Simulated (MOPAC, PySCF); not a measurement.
Precursor series Zn CH3-N(CH3)2. Gas-phase values, no solvent. One relaxed conformer stands for each flexible species; it need not be the lowest.

Quantity: redistribution energy (mixed species minus the weighted end members), in kJ/mol. Semi-empirical values (MOPAC) are differences of heats of formation.

Level 1: B3LYP/6-311+G** (LANL2DZ on Zn) // BP86-D3(BJ)/def2-SVP (PySCF)
Level 2: PBE/6-31G* (LANL2DZ on Zn) // BP86-D3(BJ)/def2-SVP (PySCF)
Level 3: frozen-core MP2/6-31G* (LANL2DZ on Zn) // BP86-D3(BJ)/def2-SVP (PySCF)
Level 4: PM7 // BP86-D3(BJ)/def2-SVP (MOPAC)

```
species                                             level 2  level 3  level 4
--------------------------------------------------  -------  -------  -------
1 of 2 CH3 replaced by N(CH3)2: [Zn(CH3)(N(CH3)2)]    -4.82    -2.05   -27.41
```

Task: What does level 1 give for each?

Result: 
- 1 of 2 CH3 replaced by N(CH3)2: [Zn(CH3)(N(CH3)2)]: -5.59
